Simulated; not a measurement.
B II, configuration 1s1 2s2 3d1 (not the ground configuration).

Method: scalar-relativistic Kohn-Sham, XLYP, spin-unpolarised, spherical densities, finite nucleus; Fermi nuclear charge, rms radius 2.406 fm; computed with a radial shooting solver on a logarithmic mesh with Libxc functionals.

Energy parts (eV):
| part | energy |
|---|---|
| total | -445.205 |
| kinetic | 444.185 |
| electron-nucleus | -975.255 |
| Hartree | 145.957 |
| exchange-correlation | -60.092 |

Orbitals (lengths in bohr, moments of r in powers of bohr; r(max) is where P^2 peaks):
orbital	occ.	eigenvalue (eV)	r(max)	<r^4>
1s	1	-248.6394	0.2016	0.04215
2s	2	-31.1440	1.213	11.33
3d	1	-4.3486	3.828	1166

The highest occupied level is 3d at -4.349 eV. The density falls to 0.001 e/bohr^3 at r = 4.18 bohr.

The run behind this took 0.26 s on one thread (processor not recorded).
